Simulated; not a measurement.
Reactions of C5H13N, SMILES `CCCCNC`.

Gas-phase electronic energies from the program, PBE0-D4/def2-TZVP geometries. CBS: MP2 limit from def2 TZ/QZ plus the TZ coupled-cluster correction, frozen cores. This one scheme is used for every species. Functionals use def2-TZVPP. B3LYP here is the variant with VWN-RPA as its local correlation; programs differ in this. Elements past krypton have def2 core potentials. For Ge, Sn outer-core shells are correlated without core-valence functions, which leaves a few kJ/mol of doubt a bond. Scalar relativity is left out up to krypton. Each species was taken in one conformer, which may not be the lowest.

```csv
reaction,B2PLYP (kJ/mol),B3LYP-D4 (kJ/mol)
`CCCCNC` + CH₄ → `CCCNC` + `CC`,7,9
`CCCCNC` + `C=CC(=O)O` → `C=CC(=O)OCCCC` + CH₃NH₂,9,7
`CCCCNC` + CH₃OH → `CCCCOC` + CH₃NH₂,1,4
`CCCCNC` + `[OH][Ge][OH]` → `C[O][Ge][OH]` + `CCCNC`,44,42
`CCCCNC` + `[OH][SnH2][OH]` → `C[O][SnH2][OH]` + `CCCNC`,63,59
`CCCCNC` + `CO[SiH2]S[SiH2]O` → `CO[SiH2]S[SiH2]OC` + `CCCCN`,42,39
`CCCCNC` + `OBS` → `CCOBS` + `CCNC`,27,27
`CCCCNC` + `SB(Cl)Cl` → `CSB(Cl)Cl` + `CCCCN`,-22,-23
`CCCCNC` + `BO` → `BOCCC` + `CNC`,35,35
`CCCCNC` + H₂S → `CCCS` + `CNC`,11,12
```

Task: Give the CCSD(T)/CBS values in the same order. (Estimate.)

Result: The calculation gave: 10, 9, 6, 50, 67, 44, 35, -25, 43, 15 kJ/mol.

Largest T1 diagnostic: 0.015, for `C[O][Ge][OH]`.

Wall-clock times of runs on species here (3 to 21 atoms): PBE0-D4/def2-TZVPP single point (26 runs), 0.25 to 4.9 s each on 2 to 5 threads, plus one NVIDIA H100 GPU for 5 of the runs; PBE0-D4/def2-TZVP vibrational analysis (15 runs), 1.7 s to 2.6 min each on 2 to 4 threads. They ran on various AMD EPYC, Arm Neoverse and Intel Xeon processors (where recorded). Some hosts and some GPUs were shared with other jobs. The program was a development build.
